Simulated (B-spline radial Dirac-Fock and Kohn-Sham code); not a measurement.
**Photoemission from Ts at 5600 eV, detector at θ = 45°, φ = 0°**

System: the Ts atom in the configuration [Rn] 5f14 6d10 7s2 7p5 (predicted ground configuration). Method: Dirac-Hartree-Slater photoionisation with a Latter tail; cross sections with all multipoles, angular parameters from the dipole term and its interference with E2. Computed with an atomic code on a B-spline grid. Thresholds are orbital energies of the model. For linearly polarised light dσ/dΩ = σ/(4π) [1 + β P₂(cos θ) + (δ + γ cos²θ) sin θ cos φ], with θ from the polarisation vector and φ the angle between the beam and the projection of the electron momentum on the plane normal to the polarisation. The dipole factor is 1 + βP₂ and the non-dipole term is the rest of the bracket. Open shells are filled statistically over j.

Input of the calculation (task.json; shells as n, l, electrons):

```json
{"items": [{
  "Z": 117,
  "q": 0,
  "cfg": [[1, 0, 2], [2, 0, 2], [2, 1, 6], [3, 0, 2], [3, 1, 6], [3, 2, 10], [4, 0, 2], [4, 1, 6], [4, 2, 10], [4, 3, 14], [5, 0, 2], [5, 1, 6], [5, 2, 10], [5, 3, 14], [6, 0, 2], [6, 1, 6], [6, 2, 10], [7, 0, 2], [7, 1, 5]],
  "A": 294,
  "rrms": 6.1289,
  "do": "xps",
  "hv": [63.0, 76.9, 104.0, 114.0, 150, 300, 342.0, 400, 532.0, 1000, 1460.0, 1740.0, 1840.0, 2000, 2780.0, 2910.0, 4460.0, 4610.0, 5120.0, 5270.0, 5570.0, 5600.0, 5830.0, 6000, 7170.0, 8047.8, 12200.0, 12600.0, 15000]
}]}
```

Command: `python xray2_run.py task.json out`

```
subshell  threshold (eV)  σ (kb)     β      γ       δ  dipole factor  non-dipole term  dσ/dΩ (kb/sr)
      4s          3621.2    4.84  0.51   1.41   0.020          1.127           +0.512          0.631
   4p1/2          3371.8    3.77  0.97   1.79  -0.058          1.244           +0.593          0.552
   4p3/2          2368.2    22.5  1.11   0.27  -0.008          1.278           +0.090           2.45
   4d3/2          1965.0    28.9  1.04  -0.09   0.029          1.261           -0.011           2.87
   4d5/2          1811.0    39.2  1.36  -0.03   0.024          1.339           +0.006           4.19
   4f5/2          1282.8    23.0  1.10   0.54   0.153          1.276           +0.301           2.88
   4f7/2          1236.5    27.6  1.08   0.60   0.155          1.269           +0.323           3.49
      5s           999.2    1.78  0.76   1.24  -0.002          1.189           +0.436          0.230
   5p1/2           882.1    1.59  1.43   1.02  -0.087          1.356           +0.297          0.209
   5p3/2           583.6    6.92  1.30   0.12  -0.017          1.325           +0.032          0.748
   5d3/2           408.6    7.41  1.23  -0.02   0.038          1.306           +0.019          0.781
   5d5/2           367.6    9.86  1.45   0.09   0.027          1.363           +0.051           1.11
   5f5/2           156.8    4.59  1.15   0.66   0.143          1.287           +0.335          0.593
   5f7/2           147.3    5.49  1.11   0.72   0.145          1.277           +0.357          0.713
      6s           213.8   0.510  0.82   1.15  -0.005          1.205           +0.405         0.0654
   6p1/2           167.7   0.435  1.50   0.83  -0.080          1.375           +0.237         0.0558
   6p3/2           96.38    1.58  1.34   0.10  -0.017          1.335           +0.022          0.171
   6d3/2           39.89    1.24  1.26   0.00   0.040          1.315           +0.027          0.132
   6d5/2           33.14    1.57  1.47   0.12   0.028          1.367           +0.062          0.178
      7s           27.54  0.0930  0.83   1.14  -0.006          1.208           +0.398         0.0119
   7p1/2           15.50  0.0526  1.51   0.79  -0.078          1.379           +0.225        0.00672
   7p3/2            6.77   0.128  1.35   0.09  -0.017          1.337           +0.021         0.0138
```
